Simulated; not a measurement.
Trial structure: AlH4, start shape: tetrahedral.

```xyz
5

Al     0.0000     0.0000     0.0000
H      0.0000     0.0000     1.5556
H      1.4667     0.0000    -0.5185
H     -0.7333     1.2702    -0.5185
H     -0.7333    -1.2702    -0.5185
```
Charge 0, spin multiplicity 2.

Method: frozen-core CCSD(T)/def2-TZVP, unrestricted.

After 9 energy evaluations the energy has fallen by 25.5 kcal/mol and it ends as a complex of AlH3 + H (closest contact Al1···H3 2.2 Å), SMILES [AlH3].[H]. Against the intended bonding: No longer counted as bonds: Al1–H3 (1.56 → 2.25 Å). The end point (C3v): minimum.

Final geometry:
```xyz
5

Al    -0.4040     0.0000     0.1427
H      0.0917     0.0000     1.6464
H      1.7130     0.0000    -0.6050
H     -0.7003     1.3709    -0.5920
H     -0.7003    -1.3709    -0.5920
```

At the end point <S²> of the reference = 0.75. Which piece holds the spin is not read from the run. Bonds are judged by distance (1.2 times the sum of covalent radii, 1.32 for bridging hydrogen, 1.5 where pieces are held stiffly; atoms across a flat four-ring of two O, N, S or halogen bridges, and doubly bridged s-block atoms, are not joined).
